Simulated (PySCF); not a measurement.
H5AsSi, charge +1, doublet, geometry from GFN2-xTB (a state made from the parent by changing its charge; the spin is typed, not shown lowest); PySCF with PBE0/def2-SVP.

A correct input:

Input for PySCF:
```python
from pyscf import gto, scf, dft

mol = gto.M(
    atom='''
Si   -1.70578597    0.09693792    0.27171974
As    0.82303552   -0.03022334   -0.18686976
H    -2.20519322   -0.78724594   -0.78498985
H    -1.91606100    1.53897246    0.11241023
H    -1.71599357   -0.43098508    1.64437696
H     1.17568006   -1.36070560    0.39024618
H     1.38239940    0.68020367    1.00058207
''',
    basis='def2-svp',
    charge=1,
    spin=1,
    verbose=4,
)

mf = dft.UKS(mol)
mf.xc = 'pbe0'
mf.kernel()
```

It converges to -2527.25812 Eh.

Edit:
```diff
 mf = dft.UKS(mol)
-mf.xc = 'pbe0'
+mf.xc = '0.25*HF + PBE, PBE'
 mf.kernel()
```

Problem. What does the program do after this edit?

Solution. The exchange weights add up to more than one. The run ends without an error, but with the wrong result: -2553.04080 Eh against -2527.25812 Eh for the correct input (-25.78 Eh). Signs: functional in use 0.25*HF + PBE, PBE in place of pbe0; <S^2> 0.76 in place of 0.75.

Edit:
```diff
 mf = dft.UKS(mol)
-mf.xc = 'pbe0'
+mf.xc = '25*HF + 0.75*PBE, PBE'
 mf.kernel()
```

Problem. What happens when this is run?

Solution. Exact exchange was typed in per cent. The run doesn't converge: `SCF not converged.`.

Edit:
```diff
 mf = dft.UKS(mol)
-mf.xc = 'pbe0'
+mf.xc = '0.25*HF + 0.75*PBE + PBE'
 mf.kernel()
```

Problem. What happens when this is run?

Solution. The text has no comma between exchange and correlation. The run ends without an error, but with the wrong result: -2632.94858 Eh against -2527.25812 Eh for the correct input (-105.69 Eh). Signs: functional in use 0.25*HF + 0.75*PBE + PBE in place of pbe0; <S^2> 0.78 in place of 0.75.
